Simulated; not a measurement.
Question: Db I, 105 electrons, occupied as [Rn] 5f14 6d3 7d2 (not the ground configuration). Calculated with a radial shooting solver on a logarithmic mesh with Libxc functionals: scalar-relativistic Kohn-Sham, LDA (Slater exchange, Perdew-Wang correlation), spin-polarised, spherical densities, finite nucleus; open shells are filled with parallel spins first (spin-orbit coupling, left out, can overturn this in heavy ions); Fermi nuclear charge, rms radius 5.96 fm (estimated from 0.836 A^(1/3) + 0.57 fm). Some entries of the table are withheld. Estimate them.

orbital  occ.  eigenvalue (eV)  <r^2> (bohr^2)  r(max) (bohr)
1s down     1        -161521.0       0.0001758       0.006220
1s up       1        -161521.0       0.0001758       0.006220
2s up       1        -31885.03        0.002578        0.03883
2s down     1        -31884.98        0.002578        0.03883
2p up       3        -25005.76        0.002516        0.03477
2p down     3        -25005.71        0.002516        0.03477
3s up       1        -8386.174         0.01662         0.1112
3s down     1        -8386.154         0.01662         0.1112
3p up       3        -6530.610         0.01902         0.1176
3p down     3        -6530.589         0.01902         0.1176
3d up       5        -5241.503         0.01607        0.09688
3d down     5        -5241.467         0.01607        0.09688
4s up       1        -2304.248         0.07478         0.2464
4s down     1        -2304.203         0.07478         0.2464
4p up       3        -1701.751         0.09137         0.2704
4p down     3        -1701.707         0.09137         0.2704
4d up       5        -1210.801         0.09852         0.2729
4d down     5        -1210.750         0.09852         0.2729
4f up       7        -730.3170         0.09110         0.2314
4f down     7        -730.2707         0.09109         0.2314
5s up       1        -558.8147          0.2967         0.4959
5s down     1        -558.7182          0.2967         0.4959
5p up       3        -361.7450          0.3897         0.5602
5p down     3        -361.6573          0.3897         0.5603
5d up       5        -189.0140          0.5166         0.6209
5d down     5        -188.9128          0.5162         0.6209
6s up       1         -92.1953           1.381          1.022
6s down     1         -91.5761           1.369          1.020
6p up       3         -45.5020           2.250          1.252
6p down     3         -44.3123           2.214          1.245
5f up       7         -31.5701          0.9737         0.7225
5f down     7         -31.2265          0.9567         0.7218
6d up       3         -10.7710           5.779          1.790
6d down     0          -8.9586           5.877          1.769
7d up       2              (1)           66.88          6.800
7d down     0              (2)           95.39          7.746

Answer: 
(1) 7d up eigenvalue (eV): -1.3382
(2) 7d down eigenvalue (eV): -0.6397

The calculation behind this took 0.31 s of wall time on one thread (processor not recorded).
